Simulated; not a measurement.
Program: an electronic-structure code. Geometries: PBE0-D4/def2-TZVP. ΔE: electronic, gas phase. CCSD(T)/CBS is the MP2 limit (def2-TZVPP, def2-QZVPP) plus CCSD(T) − MP2 in def2-TZVPP, frozen cores. This one scheme is used for every species. Double bonds are as drawn, so ΔE can hold a change between cis and trans. DFT in def2-TZVPP. B3LYP here is the variant with VWN-RPA as its local correlation; programs differ in this. HSE06 is defined as in plane-wave codes.

Consider the hydrogenolysis of a C–F bond: `F/C=C(\F)C(F)(F)F` + H₂ → `F/C=C/C(F)(F)F` + H–F.

```json
{"level": "LDA (SPW92)", "ΔE (kJ/mol)": "-110.1", "difference from CCSD(T)/CBS": "24.9"}
{"level": "PBE-D4", "ΔE (kJ/mol)": "-114.2", "difference from CCSD(T)/CBS": "20.8"}
{"level": "revPBE-D4", "ΔE (kJ/mol)": "-112.3", "difference from CCSD(T)/CBS": "22.7"}
{"level": "BLYP-D4", "ΔE (kJ/mol)": "-111.9", "difference from CCSD(T)/CBS": "23.1"}
{"level": "r2SCAN-D4", "ΔE (kJ/mol)": "-114.6", "difference from CCSD(T)/CBS": "20.4"}
{"level": "B97M-V", "ΔE (kJ/mol)": "-116.3", "difference from CCSD(T)/CBS": "18.7"}
{"level": "PBE0-D4", "ΔE (kJ/mol)": "-123.6", "difference from CCSD(T)/CBS": "11.4"}
{"level": "B3LYP-D4", "ΔE (kJ/mol)": "-120.0", "difference from CCSD(T)/CBS": "15.0"}
{"level": "r2SCANh-D4", "ΔE (kJ/mol)": "-118.5", "difference from CCSD(T)/CBS": "16.5"}
{"level": "r2SCAN0-D4", "ΔE (kJ/mol)": "-123.8", "difference from CCSD(T)/CBS": "11.2"}
{"level": "HSE06-D4", "ΔE (kJ/mol)": "-123.6", "difference from CCSD(T)/CBS": "11.4"}
{"level": "CAM-B3LYP-D4", "ΔE (kJ/mol)": "-120.9", "difference from CCSD(T)/CBS": "14.1"}
{"level": "ωB97X-V", "ΔE (kJ/mol)": "-119.3", "difference from CCSD(T)/CBS": "15.7"}
{"level": "ωB97M-V", "ΔE (kJ/mol)": "-122.3", "difference from CCSD(T)/CBS": "12.7"}
{"level": "B2PLYP", "ΔE (kJ/mol)": "-127.7", "difference from CCSD(T)/CBS": "7.3"}
{"level": "PBE-QIDH", "ΔE (kJ/mol)": "-132.9", "difference from CCSD(T)/CBS": "2.1"}
{"level": "revPBE", "ΔE (kJ/mol)": "-117.5", "difference from CCSD(T)/CBS": "17.5"}
{"level": "BLYP", "ΔE (kJ/mol)": "-115.6", "difference from CCSD(T)/CBS": "19.4"}
{"level": "PBE0", "ΔE (kJ/mol)": "-125.1", "difference from CCSD(T)/CBS": "9.9"}
{"level": "B3LYP", "ΔE (kJ/mol)": "-122.6", "difference from CCSD(T)/CBS": "12.4"}
{"level": "r2SCANh", "ΔE (kJ/mol)": "-119.0", "difference from CCSD(T)/CBS": "16.0"}
{"level": "BHLYP", "ΔE (kJ/mol)": "-129.8", "difference from CCSD(T)/CBS": "5.2"}
{"level": "CAM-B3LYP", "ΔE (kJ/mol)": "-122.3", "difference from CCSD(T)/CBS": "12.7"}
{"level": "LC-ωPBE", "ΔE (kJ/mol)": "-126.0", "difference from CCSD(T)/CBS": "9.0"}
{"level": "RPA@PBE/def2-TZVPP", "ΔE (kJ/mol)": "-122.8", "difference from CCSD(T)/CBS": "12.2"}
{"level": "HF/def2-SVP", "ΔE (kJ/mol)": "-132.8", "difference from CCSD(T)/CBS": "2.2"}
{"level": "MP2/def2-SVP", "ΔE (kJ/mol)": "-123.1", "difference from CCSD(T)/CBS": "11.9"}
{"level": "CCSD/def2-SVP", "ΔE (kJ/mol)": "-121.6", "difference from CCSD(T)/CBS": "13.4"}
{"level": "CCSD(T)/def2-SVP", "ΔE (kJ/mol)": "-117.4", "difference from CCSD(T)/CBS": "17.6"}
{"level": "HF/def2-TZVPP", "ΔE (kJ/mol)": "-135.6", "difference from CCSD(T)/CBS": "-0.6"}
{"level": "MP2/def2-TZVPP", "ΔE (kJ/mol)": "-137.8", "difference from CCSD(T)/CBS": "-2.8"}
{"level": "SCS-MP2/def2-TZVPP", "ΔE (kJ/mol)": "-133.5", "difference from CCSD(T)/CBS": "1.5"}
{"level": "CCSD/def2-TZVPP", "ΔE (kJ/mol)": "-134.1", "difference from CCSD(T)/CBS": "0.9"}
{"level": "CCSD(T)/def2-TZVPP", "ΔE (kJ/mol)": "-130.6", "difference from CCSD(T)/CBS": "4.4"}
{"level": "HF/def2-QZVPP", "ΔE (kJ/mol)": "-135.3", "difference from CCSD(T)/CBS": "-0.3"}
{"level": "MP2/def2-QZVPP", "ΔE (kJ/mol)": "-140.2", "difference from CCSD(T)/CBS": "-5.2"}
{"level": "SCS-MP2/def2-QZVPP", "ΔE (kJ/mol)": "-136.2", "difference from CCSD(T)/CBS": "-1.2"}
{"level": "HF/CBS(def2)", "ΔE (kJ/mol)": "-135.2", "difference from CCSD(T)/CBS": "-0.2"}
{"level": "MP2/CBS(def2)", "ΔE (kJ/mol)": "-142.2", "difference from CCSD(T)/CBS": "-7.2"}
{"level": "CCSD/CBS(def2)", "ΔE (kJ/mol)": "-138.4", "difference from CCSD(T)/CBS": "-3.4"}
{"level": "CCSD(T)/CBS", "ΔE (kJ/mol)": "-135.0", "difference from CCSD(T)/CBS": "0"}
```

**Question.** What do rigid-rotor, harmonic-oscillator terms from PBE0-D4/def2-TZVP frequencies (298.15 K, 1 bar) make of the CCSD(T)/CBS value? (Estimate.)

**Answer.** Computed: ΔZPE = +18.3 kJ/mol, ΔH = -118.6 kJ/mol, ΔS = 25 J/(mol·K), ΔG = -126.1 kJ/mol.

Largest T1 diagnostic among the species: 0.013.

At CCSD(T), def2-SVP lies +17.6 kJ/mol from the extrapolated value and def2-TZVPP +4.4 kJ/mol. Leaving LDA and LC-ωPBE aside and taking each functional with its dispersion term where it has one, the values spread over 21.0 kJ/mol, from PBE-QIDH to BLYP-D4. LDA lies +5.7 kJ/mol from PBE without D4.

CCSD(T)/CBS has its own doubt, a few kJ/mol and more with outer-core shells, so smaller differences from it don't rank the levels.

Wall-clock times of runs on species here (2 to 9 atoms): CCSD(T)/def2-QZVPP single point (2 runs), 0.15 to 0.75 s each on 2 threads; PBE0-D4/def2-TZVPP single point (4 runs), 0.05 to 5.5 s each on 2 to 8 threads; r2SCAN0-D4/def2-TZVPP single point (4 runs), 0.15 to 6.5 s each on 2 to 8 threads; LC-wPBE/def2-TZVPP single point (2 runs), 1.9 to 3.1 s each on 2 to 8 threads; wB97M-V/def2-TZVPP single point (4 runs), 0.15 to 14 s each on 2 to 8 threads; PBE0-D4/def2-TZVP vibrational analysis (4 runs), 0.15 s to 1.8 min each on 2 to 8 threads, plus one NVIDIA H100 GPU for one of the runs. The processor was Arm Neoverse V1 (where recorded). Some hosts and some GPUs were shared, so the times are rough. The program was a development build.
